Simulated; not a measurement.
Er3+, 65 electrons, occupied as [Xe] 4f11. Calculated with a radial shooting solver on a logarithmic mesh with Libxc functionals: non-relativistic Kohn-Sham, RPBE, spin-polarised, spherical densities, point nucleus; open shells are filled with parallel spins first (spin-orbit coupling, left out, can overturn this in heavy ions); relativity is left out, which matters for an element this heavy.

Normalised radial functions P(r) = r R(r), r in bohr:

| r | 5s up | 4f up |
|---|---|---|
| 0.003153 | 0.0846 | 0.0000 |
| 0.004239 | 0.1050 | 0.0000 |
| 0.005653 | 0.1258 | 0.0000 |
| 0.00754 | 0.1445 | 0.0000 |
| 0.01014 | 0.1560 | 0.0000 |
| 0.01352 | 0.1514 | 0.0001 |
| 0.01803 | 0.1209 | 0.0004 |
| 0.02405 | 0.0552 | 0.0011 |
| 0.03234 | -0.0495 | 0.0032 |
| 0.04313 | -0.1673 | 0.0085 |
| 0.05753 | -0.2495 | 0.0218 |
| 0.07734 | -0.2206 | 0.0537 |
| 0.1032 | -0.0366 | 0.1197 |
| 0.1376 | 0.2320 | 0.2434 |
| 0.1835 | 0.3712 | 0.4441 |
| 0.2467 | 0.1594 | 0.7203 |
| 0.3291 | -0.2994 | 0.9932 |
| 0.4389 | -0.5491 | 1.1650 |
| 0.5901 | -0.2058 | 1.1481 |
| 0.787 | 0.4942 | 0.9580 |
| 1.05 | 0.9832 | 0.6867 |
| 1.4 | 0.9535 | 0.4229 |
| 1.882 | 0.5659 | 0.2127 |
| 2.511 | 0.2133 | 0.0864 |
| 3.348 | 0.0480 | 0.0262 |
| 4.502 | 0.0050 | 0.0048 |
| 6.004 | 0.0002 | 0.0005 |

5s up: eigenvalue -73.594 eV, 4 radial nodes at r = 0.0284, 0.107, 0.274, 0.646 bohr, <r> = 1.32 bohr, 90 % of the charge inside 1.90 bohr. 4f up: eigenvalue -41.265 eV, 0 radial nodes, <r> = 0.731 bohr, 90 % of the charge inside 1.24 bohr.

Run time: the calculation behind this took 0.25 s (wall time) on one thread of Arm Neoverse V2. The host was shared with other jobs, which can slow a run.
